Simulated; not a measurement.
A set of 12 reactions (ligand exchange), with CCSD(T)/CBS values in kJ/mol:

```json
{"reaction": "`C[Si](N)([SiH3])Cl` + H–F → `C[Si](F)([SiH3])Cl` + NH₃", "ΔE": "-77.7"}
{"reaction": "`[AlH2][NH][SiH2]CCl` + `N=C(N)O` → `N/C(O)=[N]\\[AlH2]` + `N[SiH2]CCl`", "ΔE": "10.4"}
{"reaction": "`C[N](C)[Sn][NH2]` + `CNC` → `C[N](C)[Sn][N](C)C` + NH₃", "ΔE": "1.6"}
{"reaction": "`N[SiH2]C(F)S` + `N=C(F)S` → `N=C(F)S[SiH2]N` + `FCS`", "ΔE": "-73.6"}
{"reaction": "`C[SiH](O)[AlH][OH]` + `BO` → `B[O][AlH][OH]` + `C[SiH2]O`", "ΔE": "-155.3"}
{"reaction": "`N=C1O[CH]1[Zn][F]` + `[SiH3]N[SiH3]` → `[F][Zn][N]([SiH3])[SiH3]` + `N=C1CO1`", "ΔE": "-45.4"}
{"reaction": "`C[O][Zr]([Cl])([Cl])[Cl]` + NH₃ → `[NH2][Zr]([Cl])([Cl])[Cl]` + CH₃OH", "ΔE": "87.8"}
{"reaction": "`C#CC[SiH2][GaH2]` + `CCS` → `CC[S][GaH2]` + `C#CC[SiH3]`", "ΔE": "-70.3"}
{"reaction": "`O[SiH](O)O[SiH3]` + `O[SiH](O)F` → `O[SiH](O)O[SiH](O)F` + `O[SiH3]`", "ΔE": "-0.1"}
{"reaction": "`C[N](C)[Sn][NH2]` + H₂S → `[NH2][Sn][SH]` + `CNC`", "ΔE": "-63.2"}
{"reaction": "`[CH3][GeH]([Cl])[C]#N` + H–F → `N#[C][GeH]([F])[Cl]` + CH₄", "ΔE": "-47.5"}
{"reaction": "`O[SiH](O)O[SiH3]` + `[OH][Cd][O][SiH3]` → `[SiH3][O][Cd][O][SiH3]` + `O[SiH](O)O`", "ΔE": "-0.7"}
```

Computed with an electronic-structure code on PBE0-D4/def2-TZVP structures; ΔE is electronic, products minus reactants. CCSD(T)/CBS is the MP2 limit (def2-TZVPP, def2-QZVPP) plus CCSD(T) − MP2 in def2-TZVPP, frozen cores. This one scheme is used for every species. Functionals use def2-TZVPP. B3LYP here is the variant with VWN-RPA as its local correlation; programs differ in this. def2 core potentials past Kr. For Cd, Ga, Ge, Sn, Zr outer-core shells are correlated without core-valence functions, which leaves a few kJ/mol of doubt a bond. Scalar relativity is left out up to krypton. Each species was taken in one conformer, which may not be the lowest. Close contacts that the SMILES don't draw, and that count in the energies: Cl···Al 2.61 Å in `[AlH2][NH][SiH2]CCl`.

(1) Give the mean, mean absolute and largest difference (level minus CCSD(T)/CBS, kJ/mol) for: PBE-D4, r2SCAN-D4, PBE0-D4, ωB97M-V, B2PLYP, r2SCAN, PBE0, B3LYP, HF/def2-TZVPP, MP2/def2-TZVPP, SCS-MP2/def2-TZVPP, CCSD/def2-TZVPP, SCS-MP2/def2-QZVPP, CCSD/CBS(def2). (An estimate is asked.)

The largest T1 diagnostic in the set is 0.017, for `N=C1O[CH]1[Zn][F]` (customary mark 0.02).

CCSD(T)/CBS is a level of theory with its own doubt, and the functionals carry their triple-zeta basis error, so these figures describe this set and don't rank the functionals.

Answers

(1) Computed: 
```csv
level,mean,mean absolute,largest
PBE-D4,3.7,6.7,27.3
r2SCAN-D4,-1.2,4.3,-15.3
PBE0-D4,2.1,5.4,18.0
ωB97M-V,-0.7,4.1,-9.9
B2PLYP,-3.1,6.5,-15.5
r2SCAN,-1.6,4.9,-16.5
PBE0,0.8,7.1,16.1
B3LYP,-3.7,8.9,-19.6
HF/def2-TZVPP,-10.8,16.2,28.4
MP2/def2-TZVPP,-1.0,3.3,-9.3
SCS-MP2/def2-TZVPP,-2.7,4.4,-11.3
CCSD/def2-TZVPP,-1.1,2.6,5.9
SCS-MP2/def2-QZVPP,-3.0,4.2,-12.0
CCSD/CBS(def2),-1.3,2.3,5.3
```

Wall-clock times of runs on species here (2 to 19 atoms): PBE-D4/def2-TZVPP single point (42 runs), 0.2 to 13 s each on 2 to 4 threads, plus one NVIDIA H100 GPU for 3 of the runs; B97M-V/def2-TZVPP single point (40 runs), 0.45 to 27 s each on 2 to 4 threads, plus one NVIDIA H100 GPU for 2 of the runs; MP2/def2-QZVPP single point (31 runs), 4.3 to 53 s each on 2 to 4 threads, plus one NVIDIA H100 GPU for 3 of the runs; PBE0-D4/def2-TZVP vibrational analysis (39 runs), 1.2 s to 6.3 min each on 2 to 4 threads, plus one NVIDIA H100 GPU for one of the runs. They ran on various AMD EPYC, Arm Neoverse and Intel Xeon processors (where recorded). Some hosts and some GPUs were shared, so the times are rough. The program was a development build.
